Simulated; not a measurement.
Input for the program:
Input:
```yaml
crystal:
  periodic: [false, false, false]
  atoms:
    - {symbol: C, position_ang: [-0.00695796, 0.00985104, -0.11037218]}
    - {symbol: O, position_ang: [-0.02341240, -0.02147629, 1.07634088]}
    - {symbol: O, position_ang: [0.30705402, -0.12132555, -3.43555361]}
    - {symbol: H, position_ang: [-0.55265466, 0.38369998, 1.80163397]}
basis:
  gaussian:
    orbitals: cc-pVDZ
hamiltonian:
  xc: pbe0
total_charge: 1
scf: {lower_state_search: standard}
magnetization: {spin_polarized: true}
```

Task: Predict the total energy from PBE0/cc-pVDZ.

Result: -188.3316 Eh

Task: What <S^2> does PBE0/cc-pVDZ give?

Result: 1.002. One C–O bond is stretched to three times its length, and the run holds 11 spin-up and 11 spin-down electrons. The solution, whose energy is given above, is a broken-symmetry mix of singlet and triplet, not a pure singlet (<S^2> = 0).

Task: Predict the number of basis functions from PBE0/cc-pVDZ.

Result: 47
